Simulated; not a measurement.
The gradient vanishes at this geometry of OsH4.

```xyz
5

Os     0.0259    -0.0162    -0.3257
H     -0.7690     0.0277     1.1100
H      1.5711     0.0112    -0.9820
H     -0.4757     1.5382     0.0173
H     -0.3523    -1.5609     0.1804
```
Charge 0, spin multiplicity 5.

Question: Is this stationary point a minimum or a saddle point for PBE0/def2-TZVP with def2 ECPs, unrestricted? Give the evidence from the Hessian.

Answer: Minimum. Modes (cm⁻¹): 393, 499, 721, 768, 835, 1885, 1901, 2059, 2104. At this level the state lies 45.3 kcal/mol above the end found at multiplicity 1. At this point <S²> = 6.01. Spin–orbit coupling is left out, which matters for heavy atoms.
